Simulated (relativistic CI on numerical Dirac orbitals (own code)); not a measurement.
Calculated levels, Fr8+

These numbers are calculated, not measured: Dirac-Coulomb-Breit CI, KLI orbitals optimised for each configuration, model QED (radiative potential, 1s self-energy scaled to tabulated hydrogen-like ionisation energies), unscaled Slater integrals (own radial code, finite nucleus).

CI space (outside the closed core [Xe] 4f14): 5d10 6s, 5d10 6p, 5d10 6d, 5d9 6s2, 5d10 5f, 5d10 6f, 5d9 6s 5f, 5d10 6g, 5d10 7s, 5d9 6s 6p, 5d10 7p, 5d9 6s 5g. Double excitations out of closed p, d and f shells are left out; levels of such configurations are missing from the list, as are those of other unlisted configurations, and high levels can miss mixing partners.

The lowest level is 5d10 6s 2S_1/2, with 100 % of that term; Hund's rules for 5d10 6s give 2S with J = 1/2, in agreement.

```tsv
No.	Configuration	Term	J	E (cm⁻¹)	%	Next component (%)	Landé g
1	5d10 6s	2S	1/2	0	100		2.002
2	5d10 6p	2P°	1/2	125915	99	1 5d9 6s 5f 2P°	0.665
3	5d10 6p	2P°	3/2	187308	99	1 5d9 6s 5f 2P°	1.334
4	5d10 5f	2F°	5/2	303086	100		0.856
5	5d10 5f	2F°	7/2	305266	100		1.143
6	5d9 6s2	2D	5/2	324686	99	1 5d10 6d 2D	1.199
7	5d9 6s2	2D	3/2	363597	76	24 5d10 6d 2D	0.799
8	5d10 6d	2D	3/2	373237	76	24 5d9 6s2 2D	0.799
9	5d10 6d	2D	5/2	380272	99	1 5d9 6s2 2D	1.200
10	5d9 6s 6p	4P°	5/2	426801	50	26 4D°	1.404
11	5d10 7s	2S	1/2	439246	100		2.002
12	5d9 6s 6p	4F°	7/2	439955	50	26 2F°	1.258
13	5d9 6s 6p	2F°	5/2	440305	45	27 4F°	1.079
14	5d9 6s 6p	4D°	3/2	444507	27	23 2P°	1.192
15	5d9 6s 6p	4F°	3/2	469633	76	14 2D°	0.547
16	5d9 6s 6p	2F°	5/2	483331	42	37 4F°	1.014
17	5d9 6s 6p	4P°	3/2	483801	33	27 2P°	1.267
18	5d9 6s 6p	4D°	1/2	485836	61	21 4P°	0.665
19	5d9 6s 6p	4F°	9/2	489571	100		1.333
20	5d10 7p	2P°	1/2	492662	95	3 5d9 6s 6p 4D°	0.670
21	5d9 6s 6p	2D°	5/2	500711	47	27 4D°	1.307
22	5d9 6s 6p	4D°	7/2	500776	67	23 2F°	1.343
23	5d9 6s 6p	2P°	3/2	501448	41	31 2D°	1.235
24	5d9 6s 6p	2P°	1/2	503185	86	13 4P°	0.931
25	5d10 7p	2P°	3/2	516273	95	3 5d9 6s 6p 2P°	1.330
26	5d9 6s 6p	4P°	1/2	529447	64	24 4D°	1.804
27	5d9 6s 6p	2F°	7/2	531596	76	24 4F°	1.167
28	5d9 6s 6p	2P°	3/2	532013	68	19 2D°	1.245
29	5d9 6s 6p	4D°	3/2	538559	49	22 2P°	1.264
30	5d9 6s 6p	2D°	5/2	539874	59	27 4D°	1.216
31	5d9 6s 6p	2F°	7/2	540438	75	16 4F°	1.183
32	5d9 6s 6p	2D°	5/2	543230	50	23 2F°	1.153
33	5d10 6f	2F°	5/2	570167	99		0.857
34	5d9 6s 6p	2P°	1/2	570964	87	12 4D°	0.594
35	5d10 6f	2F°	7/2	571707	100		1.143
36	5d9 6s 6p	2F°	5/2	575267	75	19 2D°	0.937
37	5d9 6s 6p	2D°	3/2	582253	85	9 2P°	0.849
38	5d9 6s 5f	4P°	1/2	590235	96	2 4D°	2.587
39	5d9 6s 5f	4P°	3/2	594891	87	9 4D°	1.665
40	5d9 6s 5f	4P°	5/2	602882	69	22 4D°	1.512
41	5d9 6s 5f	4H°	13/2	605520	100		1.231
42	5d9 6s 5f	4H°	11/2	608488	79	18 2H°	1.129
43	5d9 6s 5f	2P°	1/2	609180	79	19 4D°	0.539
44	5d9 6s 5f	4H°	9/2	612456	55	38 2H°	0.961
45	5d9 6s 5f	4F°	7/2	615258	51	40 4D°	1.294
46	5d9 6s 5f	4F°	5/2	616257	47	24 2D°	1.150
47	5d9 6s 5f	2P°	3/2	616433	46	28 4D°	1.117
48	5d9 6s 5f	2D°	3/2	617712	48	33 4F°	0.762
49	5d9 6s 5f	4F°	9/2	618286	76	17 4G°	1.283
50	5d9 6s 5f	4H°	7/2	622533	35	32 2G°	0.874
51	5d9 6s 5f	2H°	11/2	623168	99	1 4H°	1.091
52	5d9 6s 5f	4G°	11/2	624400	80	20 2H°	1.236
53	5d9 6s 5f	2G°	9/2	624766	35	31 4G°	1.091
54	5d9 6s 5f	2F°	7/2	627835	31	28 4D°	1.174
55	5d9 6s 5f	2F°	5/2	628323	42	27 2D°	0.931
56	5d9 6s 5f	4D°	1/2	634168	78	19 2P°	0.208
57	5d9 6s 5f	2D°	5/2	635095	42	32 2F°	1.044
58	5d9 6s 5f	2G°	9/2	637349	68	27 2H°	1.059
59	5d9 6s 5f	2F°	7/2	637742	73	21 2G°	1.091
60	5d9 6s 5f	4D°	3/2	638737	51	30 2D°	1.099
61	5d9 6s 5f	2D°	5/2	649036	41	28 4D°	1.330
62	5d9 6s 5f	4H°	7/2	649806	59	25 2G°	0.777
63	5d9 6s 5f	4H°	9/2	653632	40	34 2H°	0.996
64	5d9 6s 5f	2D°	3/2	655925	51	32 4F°	0.764
65	5d9 6s 5f	2H°	11/2	658663	63	20 4H°	1.130
66	5d9 6s 5f	4F°	5/2	659093	41	20 4G°	0.995
67	5d9 6s 5f	2D°	3/2	660856	54	19 4F°	0.859
68	5d9 6s 5f	4G°	7/2	663193	32	28 4F°	1.098
69	5d9 6s 5f	2H°	9/2	665458	51	30 2G°	1.027
70	5d9 6s 5f	2F°	5/2	668129	48	44 4G°	0.757
```

Energies count from the lowest computed level; ° marks odd parity.

The mean weight of the leading LS term, summed over parents, in these 70 levels is 67 %, and that of the leading jj configuration (from the same eigenvectors) 82 %, so jj coupling describes them better and the LS labels are nominal.

At this charge configurations can still be misplaced by up to about 7 % of their energy. Levels and lines within the n = 5 or 6 shells can be off by up to 10 % or somewhat more, and those that change n by about 2 %, since core polarisation is missing. Levels that differ in their count of f electrons can be misplaced by several ten thousand cm⁻¹, since the correlation energy of f electrons is missing or only estimated; rates across such gaps can be off by orders of magnitude.

LS names give the leading component of a level, which can be under half, so a name can repeat, a term be missing and a line seem to break the LS rules.

Run time: the run behind this took 1.1 s (wall time) on one thread of Intel Xeon 6975P-C (Granite Rapids). The host was shared with other jobs, which can slow a run.
